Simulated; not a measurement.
```yaml
crystal:
  periodic: [false, false, false]
  atoms:
    - {symbol: N, position_ang: [0.173023, 0.510439, -0.266068]}
    - {symbol: C, position_ang: [0.123023, 0.460439, -0.316068]}
    - {symbol: N, position_ang: [1.449885, 0.273039, -0.586887]}
    - {symbol: In, position_ang: [-0.855692, -0.991097, 0.994776]}
    - {symbol: H, position_ang: [-1.428808, 1.553830, -0.476837]}
    - {symbol: H, position_ang: [1.858816, 0.873883, -1.289622]}
    - {symbol: H, position_ang: [1.857475, -0.636633, -0.476944]}
    - {symbol: H, position_ang: [-0.083627, -2.463886, 1.466756]}
    - {symbol: H, position_ang: [-2.454455, -0.558504, 1.474874]}
basis:
  gaussian: {orbitals: def2-TZVPD, fitting: {mean_field: def2-universal-jkfit}, final_grid: {core_spheres: 5, valence_spheres: 4, degree: 11}, point_charges: [{charge: -1.00, position_ang: [6.775, 0.808, 0.688]}]}
hamiltonian: {xc: {name: B2GP-PLYP}}
scf: {lower_state_search: full}
```

```sh
$ dft run in.yaml --threads 2 --pin off --events-out ev --progress --plain --max-ram 4352MiB
```

Shortened log:

```
Functional definition: B2GP-PLYP
537 factors; integrals over basis functions are off by at most 8.8e-1 eV
mean field evaluation 1: about -4921.7215 eV, gradient 1.6e2 eV
mean field evaluation 2: about -4921.2005 eV, gradient 1.6e2 eV
mean field evaluation 4: about -4949.1018 eV, gradient 3.1e1 eV
mean field evaluation 8: about -4950.9291 eV, gradient 3.9e-1 eV
mean field evaluation 16: about -4950.9344 eV, gradient 2.5e-5 eV
mean field -4950.93441382 eV, -181.9434838439 hartree, gradient 7.5e-6 eV, S^2 0.000000; 0 other end points of the search recorded, 0 dependent functions left out
7 core orbitals not correlated: weight in the atoms' cores, before any rotation towards them, 0.752 or more for the frozen orbitals, at most 0.092 for the correlated occupied ones
reference -4950.93455170 eV, -181.9434889110 hartree; 16, 16 occupied and 189, 189 virtual orbitals, 537 factors
second order -21.38331810 eV of doubles, -0.00000000 eV of singles
Total energy: -4958.63254622 eV, -182.2263849916 hartree
```

In this input one atom was put on top of another. Self-consistency was reached. The result belongs to that input, not to the molecule as meant.
